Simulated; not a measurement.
Values are calculated unless marked as measured or tabulated.
Task: Bh, configuration [Rn] 5f14 6d5 7s2 (the NIST ground configuration). Level of theory: Dirac Kohn-Sham, PBE, spin-unpolarised, spherical densities, point nucleus; open shells fill j = l - 1/2 first (a radial shooting solver on a logarithmic mesh with Libxc functionals). Some entries of the table are withheld. Estimate them.

orbital,occ.,eigenvalue (hartree),<r^2> (bohr^2),<1/r> (bohr^-1)
1s1/2,2,-6253.462,0.0001634,169.7
2s1/2,2,-1242.772,0.002345,44.62
2p1/2,2,-1202.300,0.001551,44.30
2p3/2,4,-892.8513,0.002705,27.21
3s1/2,2,-328.2015,0.01541,15.74
3p1/2,2,-310.1715,0.01362,15.57
3p3/2,4,-236.0993,0.01962,11.02
3d3/2,4,(1),(2),10.92
3d5/2,6,(3),(4),10.19
4s1/2,2,-91.01388,0.06965,6.704
4p1/2,2,-82.62187,0.06829,6.564
4p3/2,4,-61.91405,0.09296,5.014
4d3/2,4,-49.42599,0.08908,4.845
4d5/2,6,-45.94136,0.09626,4.584
4f5/2,6,-29.50755,0.08409,4.362
4f7/2,8,-28.50316,0.08730,4.264
5s1/2,2,-22.28096,0.2754,3.070
5p1/2,2,(5),0.2899,2.946
5p3/2,4,(6),0.3936,2.345
5d3/2,4,-7.95964,0.4570,2.133
5d5/2,6,-7.13954,0.4963,2.026
6s1/2,2,-3.54994,1.238,1.313
6p1/2,2,-2.38167,1.479,1.187
6p3/2,4,-1.36575,2.233,0.9248
5f5/2,6,(7),0.7993,1.594
5f7/2,8,(8),0.8453,1.550
7s1/2,2,-0.26150,9.585,0.4381
6d3/2,4,-0.18308,5.432,(9)
6d5/2,1,-0.12506,6.770,(10)
7p1/2,0,-0.08150,18.48,0.3200

Result: 
(1) 3d3/2 eigenvalue (hartree): -210.0478
(2) 3d3/2 <r^2> (bohr^2): 0.01444
(3) 3d5/2 eigenvalue (hartree): -196.7395
(4) 3d5/2 <r^2> (bohr^2): 0.01597
(5) 5p1/2 eigenvalue (hartree): -18.70022
(6) 5p3/2 eigenvalue (hartree): -13.01046
(7) 5f5/2 eigenvalue (hartree): -1.35701
(8) 5f7/2 eigenvalue (hartree): -1.20724
(9) 6d3/2 <1/r> (bohr^-1): 0.6139
(10) 6d5/2 <1/r> (bohr^-1): 0.5558

Timing: the run behind this took 0.35 s of wall time on one thread of Arm Neoverse N1. The host was shared with other jobs.
